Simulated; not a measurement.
## Nudged elastic band run: BBrCl2H2

Input:

```yaml
crystal:
  periodic: [false, false, false]
  atoms:
    - { symbol: B, position_ang: [-0.005671, 0.457191, -0.227825] }
    - { symbol: H, position_ang: [-0.001419, 0.629823, 0.968761] }
    - { symbol: Cl, position_ang: [1.510415, 0.404168, -1.099163] }
    - { symbol: Cl, position_ang: [-1.529498, 0.327869, -1.077401] }
    - { symbol: Br, position_ang: [0.088179, -2.888453, 1.207433] }
    - { symbol: H, position_ang: [0.073994, -2.015896, 2.347396] }
basis:
  gaussian: { orbitals: def2-SVP }
hamiltonian:
  xc: pbe
neb:
  order_check: false
  images: 7
  f_tol: 0.05
  max_iterations: 60
  final_atoms:
    - { symbol: B, position_ang: [0.02020908, -0.71750119, -0.75020233] }
    - { symbol: H, position_ang: [0.01588244, 0.35383453, 2.49382251] }
    - { symbol: Cl, position_ang: [1.51392243, 0.17018674, -0.97318442] }
    - { symbol: Cl, position_ang: [-1.51933834, 0.09401085, -0.95068811] }
    - { symbol: Br, position_ang: [0.0702995, -2.57894603, -0.29990539] }
    - { symbol: H, position_ang: [0.03502488, -0.4068829, 2.59935873] }
  initial_path:
    images:
      - { positions_ang: [[-0.005671, 0.457191, -0.227825], [-0.001419, 0.629823, 0.968761], [1.510415, 0.404168, -1.099163], [-1.529498, 0.327869, -1.077401], [0.088179, -2.888453, 1.207433], [0.073994, -2.015896, 2.347396]] }
      - { positions_ang: [[-0.00464204, 0.34624759, -0.16574727], [-0.0008541, 0.46061391, 1.11639523], [1.5347595, 0.31641544, -1.0521665], [-1.55057273, 0.25756794, -1.03465483], [0.09156717, -2.72437176, 1.07322722], [0.0657422, -1.74177113, 2.18214714]] }
      - { positions_ang: [[-0.00361308, 0.23530419, -0.10366954], [-0.0002892, 0.29140482, 1.26402946], [1.559104, 0.22866289, -1.00517], [-1.57164747, 0.18726688, -0.99190865], [0.09495534, -2.56029051, 0.93902145], [0.0574904, -1.46764626, 2.01689828]] }
      - { positions_ang: [[-0.00258412, 0.12436078, -0.04159181], [0.0002757, 0.12219572, 1.4116637], [1.58344851, 0.14091033, -0.9581735], [-1.5927222, 0.11696582, -0.94916248], [0.09834351, -2.39620927, 0.80481567], [0.0492386, -1.19352139, 1.85164942]] }
      - { positions_ang: [[-0.00155517, 0.01341738, 0.02048592], [0.0008406, -0.04701337, 1.55929793], [1.60779301, 0.05315777, -0.911177], [-1.61379693, 0.04666477, -0.90641631], [0.10173168, -2.23212802, 0.67060989], [0.04098681, -0.91939652, 1.68640056]] }
      - { positions_ang: [[0.0038859, -0.16931226, -0.17218614], [0.00460106, 0.05319861, 1.79292907], [1.58432536, 0.08241501, -0.92667885], [-1.59018228, 0.05850129, -0.91748426], [0.09387363, -2.31883253, 0.42798107], [0.03949632, -0.79126812, 1.9146401]] }
      - { positions_ang: [[0.00932696, -0.35204191, -0.3648582], [0.00836152, 0.15341058, 2.02656022], [1.56085772, 0.11167225, -0.94218071], [-1.56656763, 0.07033781, -0.92855221], [0.08601559, -2.40553703, 0.18535225], [0.03800584, -0.66313971, 2.14287965]] }
      - { positions_ang: [[0.01476802, -0.53477155, -0.55753027], [0.01212198, 0.25362256, 2.26019137], [1.53739007, 0.1409295, -0.95768256], [-1.54295298, 0.08217433, -0.93962016], [0.07815755, -2.49224153, -0.05727657], [0.03651536, -0.53501131, 2.37111919]] }
      - { positions_ang: [[0.02020908, -0.71750119, -0.75020233], [0.01588244, 0.35383453, 2.49382251], [1.51392243, 0.17018674, -0.97318442], [-1.51933834, 0.09401085, -0.95068811], [0.0702995, -2.57894603, -0.29990539], [0.03502488, -0.4068829, 2.59935873]] }
```

Launched with:

```bash
$ dft run input.yaml --threads 2 --pin off --max-ram 3072MiB --backend cpu --events-out ev --progress --plain --runs-dir out
```

Output, in part (warnings, iteration lines, the closing report on the highest movable image, with atoms numbered from 0):

```
NEB end point (image 0): max|allowed force component| = 8.862e-3 eV/Å (the criterion of neb.relax_end_points is 1.000e-2)
NEB end point (image 8): max|allowed force component| = 1.302e-2 eV/Å (the criterion of neb.relax_end_points is 1.000e-2)
NEB iter   1: max|band force component| = 3.411e0 eV/Å  barrier→ = 2.1750 eV  barrier← = 2.6579 eV  Δτ_max = 0.2000 Å  (227 SCF iters)
NEB iter   2: max|band force component| = 1.660e0 eV/Å  barrier→ = 1.0031 eV  barrier← = 1.4860 eV  Δτ_max = 0.2000 Å  (218 SCF iters)
NEB iter   3: max|band force component| = 1.786e0 eV/Å  barrier→ = 0.7592 eV  barrier← = 1.2421 eV  Δτ_max = 0.0993 Å  (209 SCF iters)
NEB iter   4: max|band force component| = 1.644e0 eV/Å  barrier→ = 0.6610 eV  barrier← = 1.1439 eV  Δτ_max = 0.0508 Å  (196 SCF iters)
NEB iter   5: max|band force component| = 7.569e-1 eV/Å  barrier→ = 0.6153 eV  barrier← = 1.0982 eV  Δτ_max = 0.0997 Å  (183 SCF iters)
NEB iter   6: max|band force component| = 9.245e-1 eV/Å  barrier→ = 0.5970 eV  barrier← = 1.0799 eV  Δτ_max = 0.0505 Å  (191 SCF iters)
NEB iter   7: max|band force component| = 8.258e-1 eV/Å  barrier→ = 0.5986 eV  barrier← = 1.0815 eV  Δτ_max = 0.0498 Å  (185 SCF iters)
NEB iter   8: max|band force component| = 3.912e-1 eV/Å  barrier→ = 0.6080 eV  barrier← = 1.0909 eV  CI = image 4  Δτ_max = 0.1009 Å  (187 SCF iters)
NEB iter   9: max|band force component| = 9.791e-1 eV/Å  barrier→ = 0.6408 eV  barrier← = 1.1237 eV  CI = image 4  Δτ_max = 0.0500 Å  (192 SCF iters)
NEB iter  10: max|band force component| = 3.262e-1 eV/Å  barrier→ = 0.6469 eV  barrier← = 1.1298 eV  CI = image 4  Δτ_max = 0.1002 Å  (187 SCF iters)
NEB iter  11: max|band force component| = 6.652e-1 eV/Å  barrier→ = 0.6489 eV  barrier← = 1.1319 eV  CI = image 4  Δτ_max = 0.0500 Å  (194 SCF iters)
NEB iter  12: max|band force component| = 7.089e-1 eV/Å  barrier→ = 0.6494 eV  barrier← = 1.1323 eV  CI = image 4  Δτ_max = 0.0251 Å  (190 SCF iters)
NEB iter  13: max|band force component| = 2.644e-1 eV/Å  barrier→ = 0.6496 eV  barrier← = 1.1325 eV  CI = image 4  Δτ_max = 0.0501 Å  (181 SCF iters)
NEB iter  14: max|band force component| = 1.869e-1 eV/Å  barrier→ = 0.6497 eV  barrier← = 1.1326 eV  CI = image 4  Δτ_max = 0.0169 Å  (180 SCF iters)
NEB iter  15: max|band force component| = 1.184e-1 eV/Å  barrier→ = 0.6498 eV  barrier← = 1.1327 eV  CI = image 4  Δτ_max = 0.0499 Å  (159 SCF iters)
NEB iter  16: max|band force component| = 3.300e-1 eV/Å  barrier→ = 0.6498 eV  barrier← = 1.1327 eV  CI = image 4  Δτ_max = 0.0251 Å  (163 SCF iters)
NEB iter  17: max|band force component| = 2.145e-1 eV/Å  barrier→ = 0.6498 eV  barrier← = 1.1327 eV  CI = image 4  Δτ_max = 0.0498 Å  (165 SCF iters)
NEB iter  18: max|band force component| = 2.046e-1 eV/Å  barrier→ = 0.6498 eV  barrier← = 1.1327 eV  CI = image 4  Δτ_max = 0.0250 Å  (157 SCF iters)
NEB iter  19: max|band force component| = 8.000e-2 eV/Å  barrier→ = 0.6498 eV  barrier← = 1.1327 eV  CI = image 4  Δτ_max = 0.0251 Å  (147 SCF iters)
NEB iter  20: max|band force component| = 1.716e-1 eV/Å  barrier→ = 0.6498 eV  barrier← = 1.1327 eV  CI = image 4  Δτ_max = 0.0125 Å  (151 SCF iters)
NEB iter  21: max|band force component| = 5.074e-2 eV/Å  barrier→ = 0.6498 eV  barrier← = 1.1327 eV  CI = image 4  Δτ_max = 0.0252 Å  (150 SCF iters)
NEB iter  22: max|band force component| = 4.602e-1 eV/Å  barrier→ = 0.6498 eV  barrier← = 1.1327 eV  CI = image 4  Δτ_max = 0.0125 Å  (162 SCF iters)
NEB iter  23: max|band force component| = 1.383e-1 eV/Å  barrier→ = 0.6498 eV  barrier← = 1.1327 eV  CI = image 4  Δτ_max = 0.0249 Å  (152 SCF iters)
NEB iter  24: max|band force component| = 3.488e-1 eV/Å  barrier→ = 0.6498 eV  barrier← = 1.1327 eV  CI = image 4  Δτ_max = 0.0126 Å  (158 SCF iters)
NEB iter  25: max|band force component| = 7.439e-2 eV/Å  barrier→ = 0.6498 eV  barrier← = 1.1327 eV  CI = image 4  Δτ_max = 0.0072 Å  (143 SCF iters)
NEB iter  26: max|band force component| = 8.012e-3 eV/Å  barrier→ = 0.6498 eV  barrier← = 1.1327 eV  CI = image 4  Δτ_max = 0.0000 Å  (314 SCF iters)
Total energy: -95762.98818980 eV, -3519.2249054903 hartree
Atom 0 at     0.014858    -0.240572     0.071373 Å, force     0.000700    -0.000403     0.000157 eV/Å
Atom 1 at     0.012087     0.193153     1.306515 Å, force    -0.000184     0.000422     0.000343 eV/Å
Atom 2 at     1.551011     0.180102    -0.704156 Å, force     0.000139     0.000061    -0.000243 eV/Å
Atom 3 at    -1.547337     0.110030    -0.686707 Å, force    -0.000592     0.000172    -0.000262 eV/Å
Atom 4 at     0.068577    -2.451106     0.730622 Å, force    -0.000007     0.000120     0.000014 eV/Å
Atom 5 at     0.036805    -0.876906     1.401553 Å, force    -0.000056    -0.000372    -0.000010 eV/Å
Dipole moment:     0.000105     0.067727     0.295900 e Å
```

The run converged. A vibrational analysis at the climbing image gives one clearly imaginary mode, 542i cm⁻¹: a first-order saddle point. The orbitals stay closed-shell, which can raise the energy where a bond breaks towards radicals; this wasn't checked here.

Final band (atoms are numbered from 1 in the order of the input):

```csv
image,path coordinate (Å),energy (eV),B1–H2 (Å),Br5–H6 (Å),B1–Br5 (Å)
0,0.00,0.00,1.21,1.44,3.64
1,0.56,0.01,1.21,1.44,3.70
2,1.12,0.04,1.21,1.44,3.37
3,1.68,0.25,1.23,1.48,2.84
4,2.24,0.65,1.31,1.71,2.31
5,2.85,0.19,1.75,2.23,2.00
6,3.45,-0.29,2.37,2.68,1.93
7,4.05,-0.45,2.91,3.15,1.92
8,4.66,-0.48,3.42,3.62,1.92
```

The run took 4 min on 2 threads of Arm Neoverse V2 (shared host), peak memory 0.13 GiB.
